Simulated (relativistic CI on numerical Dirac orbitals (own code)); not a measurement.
# Magnetism of Bk⁴⁺, 5f7, in a crystal field

Calculated by Dirac-Coulomb-Breit CI, orbitals from a KLI potential per configuration, a model potential for QED, one configuration in a parametric crystal field, unscaled Slater integrals (own radial code). With so little scaling, terms lie 10 to 35 % too far apart, which can change the order of excited levels.

Field parameters in Wybourne normalisation; cubic f-shell fields have B⁴₄ = √(5/14) B⁴₀ and B⁶₄ = −√(7/2) B⁶₀. The field is a parameter set, without covalency.

S is read from ⟨S²⟩ = S(S + 1).

Powder χT (cm³ K mol⁻¹) by Van Vleck's formula, with temperature-independent terms:

```csv
Field,2 K,5 K,10 K,20 K,50 K,100 K,200 K,300 K
"D3h, B20 = -190, B40 = -3020, B60 = -640, B66 = 2140 cm⁻¹",6.24,7.18,7.42,7.48,7.5,7.5,7.5,7.5
"Oh, B40 = -2960, B60 = 2470 cm⁻¹",6.63,7.07,7.33,7.45,7.49,7.5,7.5,7.5
```

Q: For D3h, B20 = -190, B40 = -3020, B60 = -640, B66 = 2140 cm⁻¹: what effective moment follows at 300 K?

A: μ_eff = √(8χT) = 7.75 μB. The LS value g√(J(J + 1)) of the free ion's 8S°_7/2 level is 7.94 μB. The level holds only 84 % of that term, so intermediate coupling accounts for much of any difference.
